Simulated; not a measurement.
(Me2Al-mu-H)2 (C4H14Al2), relaxed as a singlet with RKS PBE0-D4/def2-SVP, starting from the GFN2-xTB geometry. Force threshold 0.02 eV/Å.

Start:

```xyz
20

Al    1.284    0.268   -0.438
Al   -1.263   -0.225    0.405
C     2.570   -0.876    0.549
C     1.503    1.640   -1.853
C    -1.365   -1.633    1.802
C    -2.688    0.843   -0.470
H     0.101    0.898    0.778
H    -0.129   -0.763   -0.897
H     3.428   -1.211   -0.045
H     2.983   -0.393    1.442
H     2.057   -1.781    0.899
H     2.008    2.552   -1.517
H     2.053    1.288   -2.733
H     0.511    1.947   -2.208
H    -0.627   -1.472    2.596
H    -2.345   -1.682    2.290
H    -1.169   -2.634    1.400
H    -2.226    1.608   -1.107
H    -3.342    0.253   -1.121
H    -3.345    1.375    0.227
```

```csv
step,energy (eV),largest force component (eV/Å),SCF passes
1,-17553.0149,0.414,13
2,-17553.1152,0.315,17
3,-17553.1319,0.203,18
4 (rejected),-17553.1301,0.484,16
5,-17553.1440,0.053,18
6,-17553.1490,0.124,15
7,-17553.1494,0.291,16
8,-17553.1571,0.137,18
9,-17553.1624,0.009,17
10 (rejected),-17553.1556,0.404,16
11,-17553.1643,0.093,16
12,-17553.1653,0.136,17
13,-17553.1673,0.070,18
14,-17553.1683,0.003,18
15,-17553.1689,0.021,17
16 (rejected),-17553.1689,0.061,17
17,-17553.1690,0.008,18
18,-17553.1691,0.010,18
```

Force components are those of the run's own axes.

End:

```xyz
20

Al    1.2311    0.2668   -0.3529
Al   -1.2312   -0.2675    0.3523
C     2.6323   -0.7548    0.5521
C     1.4595    1.6433   -1.7238
C    -1.4597   -1.6438    1.7234
C    -2.6321    0.7556   -0.5515
H     0.0602    0.8134    0.8267
H    -0.0601   -0.8144   -0.8269
H     3.2344   -1.3331   -0.1686
H     3.3279   -0.0889    1.0899
H     2.2228   -1.4668    1.2865
H     2.0706    2.4821   -1.3504
H     1.9753    1.2411   -2.6119
H     0.4974    2.0605   -2.0617
H    -0.4969   -2.0553    2.0674
H    -1.9837   -1.2440    2.6081
H    -2.0636   -2.4867    1.3464
H    -2.2221    1.4663   -1.2869
H    -3.3297    0.0907   -1.0879
H    -3.2322    1.3356    0.1696
```

By distances, no bond broke or formed. The bond that changes most is Al1–H7, from 1.81 to 1.75 Å (atoms count from 1).

The force fell under the threshold at step 9, but the optimiser went on and released 0.007 eV more. No frequencies were taken in this run, so the end may be a saddle point.

It took 43 s on 4 threads of Arm Neoverse V2 on a shared host.
